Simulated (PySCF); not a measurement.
Input for PySCF (chloroform with one C–Cl bond stretched to 1.3 times its length, run spin-restricted):
```python
from pyscf import gto, scf, dft

mol = gto.M(
    atom='''
C    -0.00102295    0.00710830    0.48100116
H    -0.00334391    0.02323614    1.57233262
Cl    0.00925814    1.67396575   -0.11215631
Cl    1.44662035   -0.84673105   -0.07184825
Cl   -1.89161010   -1.08257594   -0.24602627
''',
    basis='3-21g',
    verbose=4,
)

mf = dft.RKS(mol)
mf.xc = 'b3lyp'
mf.kernel()
```

Problem. What HOMO energy does B3LYP/3-21G in PySCF give?

Solution. -8.36 eV

Problem. Estimate the total energy that B3LYP/3-21G returns for this input.

Solution. -1412.4202 Eh

Problem. Give the nuclear repulsion energy at the level B3LYP/3-21G.

Solution. 242.1538 Eh

Problem. What number of basis functions does B3LYP/3-21G give?

Solution. 50

Problem. What HOMO-LUMO gap does B3LYP/3-21G give?

Solution. 4.39 eV
